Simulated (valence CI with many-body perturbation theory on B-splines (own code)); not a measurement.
# Fm69+: what the settings do

Calculated by relativistic CI+MBPT: three valence electrons over a frozen Dirac-Fock core [Ar] 3d10, a basis of 6 s, 6 p, 5 d, 3 f, 1 g functions for each j, with the one-electron correlation potential Σ1 (screened to all orders), the two-electron term Σ2, the three-electron term Σ3, Breit, model QED; selected single and double excitations, second order for the rest, scaled by the run's own slope (own B-spline code, finite nucleus).

No measured spectrum was set against this ion. As an estimate, large intervals hold to a few tenths of a per cent, small ones and those within an open d or f shell to about a per cent.

The reference run has the lowest level (4s^2 4p1/2) J=1/2 and an ionisation energy of 5517.19 eV. Its largest variational space holds 2915 state functions.

Levels are named by their leading jj configuration (3d3/2^4 stands for four electrons in 3d with j = 3/2), which in mixed levels can hold well under half, so a name can repeat and another be missing. Letters in brackets count levels of one name in rising energy.

Changed runs:
A. correlating orbitals by l 3 3 3 2 1 → 4 4 3 0 0
B. natural orbitals for correlation on → off
C. highest l with Σ1, explicit Σ2 and valence Breit (higher l get mean screening factors) 3 → 0
D. Davidson iteration limit 60 → 1 (bad on purpose)

Excitation energies of the reference run in cm⁻¹, and shifts in cm⁻¹:

```csv
Level,Reference,A,B,C,D
(4s 4p1/2^2) J=1/2,1395940,+103,-179,-10200,+0.1
(4s^2 4p3/2) J=3/2,4039000,+81,-337,-4075,+1.1
(4s 4p1/2 4p3/2) J=3/2 [a],5254240,-402,-919,-18762,+4.4
(4s 4p1/2 4p3/2) J=5/2,5364950,+78,-674,-13817,+6.3
(4s 4p1/2 4p3/2) J=3/2 [b],5506000,+397,-458,-9961,+4.1
(4s 4p1/2 4p3/2) J=1/2,5528150,+400,-444,-7652,+0.8
(4s^2 4d3/2) J=3/2,6134850,+1284,-51,+6135,+2.3
(4p1/2^2 4p3/2) J=3/2,6892930,+137,-785,+8077,+3.1
(4s^2 4d5/2) J=5/2,6907410,+1160,-211,+3317,+3.4
(4s 4p1/2 4d3/2) J=3/2 [a],7243150,+49,-965,-15050,+5.7
(4s 4p1/2 4d3/2) J=5/2,7349470,+619,-686,-11245,+10
(4s 4p1/2 4d3/2) J=1/2,7510670,+1279,-299,-5255,+1.2
Ionisation energy (eV),5517.19,-0.06,-0.19,+5.42,0
```

Run D: The Davidson iterations stopped at their limit.

Run times: 5 timed runs behind this (1 unconverged or failed) lasted 18 to 37 s of wall time each (median 35 s), on one thread of Arm Neoverse N1. The hosts were shared with other jobs, which can slow a run.
